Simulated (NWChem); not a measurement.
```csv
,SMILES,formula,geometry optimised at
A,C=CBr,C2H3Br,PBE0/def2-SVP
B,FC(F)(C(F)(F)F)F,C2F6,PBE0/def2-SVP
C,[Si]=S,"SiS, singlet",PBE0/def2-SVP
D,FC(F)(F)Cl,CClF3,PBE0/def2-SVP
```

Q: Rank by dipole moment, lowest first, as NWChem gives it at Hartree-Fock/def2-TZVPD. Flexible species stand in one conformer each, which need not be the lowest.

A: B (0.00 D), D (0.50 D), A (1.68 D), C (2.33 D)
